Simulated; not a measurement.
Reactions of `C=[N][GaH][CH3]`.

Isolated molecules relaxed with PBE0-D4/def2-TZVP; ΔE leaves out vibrations. CCSD(T)/CBS adds triple-zeta CCSD(T) − MP2 to the extrapolated MP2 energy (def2 sets, frozen cores). This one scheme is used for every species, atoms too. Functionals use def2-TZVPP. No spin–orbit coupling; open shells (•) take unrestricted orbitals. Spin–orbit coupling would lower the free atoms: a little for C; clearly for Ga. Bonds to Ga are less sure, by a few kJ/mol each and by 10 to 20 or more in all where they break to atoms, as the def2 sets lack core-valence functions. Scalar relativity is left out up to krypton. One conformer a species, not always the lowest. Close contacts that the SMILES don't draw, and that count in the energies: O···Ga 2.20 Å in `[CH3][GaH][O]CO`.

| reaction | PBE0-D4 (kJ/mol) | CCSD(T)/CBS(def2) (kJ/mol) |
| --- | --- | --- |
| `C=[N][GaH][CH3]` + `F[C]1=[CH][AlH]1` → `[CH3][Al]1[CH]=[C]1F` + `C=[N][GaH2]` | -17 | -11 |
| `C=[N][GaH][CH3]` + `CC` → `C[CH2][GaH][CH3]` + `C=N` | 52 | 50 |
| `C=[N][GaH][CH3]` + H–F → `[CH3][GaH][F]` + `C=N` | -73 | -71 |
| `C=[N][GaH][CH3]` + `OCO` → `[CH3][GaH][O]CO` + `C=N` | -44 | -50 |
| `C=[N][GaH][CH3]` + `C=C=N` → `C=C=NC` + `C=[N][GaH2]` | 54 | 60 |
| `C=[N][GaH][CH3]` → `C=[N][GaH2]` + `[CH2]` (triplet) | 466 | 474 |
| `C=[N][GaH][CH3]` + H₂ → `[CH3][GaH2]` + `C=N` | 11 | 16 |
| `C=[N][GaH][CH3]` → 2 C• + Ga• + 6 H• + N• | 3495 | 3496 |
| `C=[N][GaH][CH3]` + H₂ → `C=[N][GaH2]` + CH₄ | -36 | -29 |
| `C=[N][GaH][CH3]` + `SS` → `[CH3][GaH][S]S` + `C=N` | -76 | -74 |

Largest T1 diagnostic: 0.017, for `C=[N][GaH2]`.

Wall times of runs on species here (2 to 13 atoms): PBE0-D4/def2-TZVPP single point (19 runs), 0.05 to 4 s each; PBE0-D4/def2-TZVP relaxation (19 runs), 0.15 to 47 s each; CCSD(T)/def2-TZVPP single point (19 runs), 0.1 s to 5.8 min each; PBE0-D4/def2-TZVP vibrational analysis (16 runs), 0.15 s to 3.6 min each. They ran on 2 to 4 threads of various AMD EPYC, Arm Neoverse and Intel Xeon processors (where recorded). Some hosts were shared, and the program was a development build.
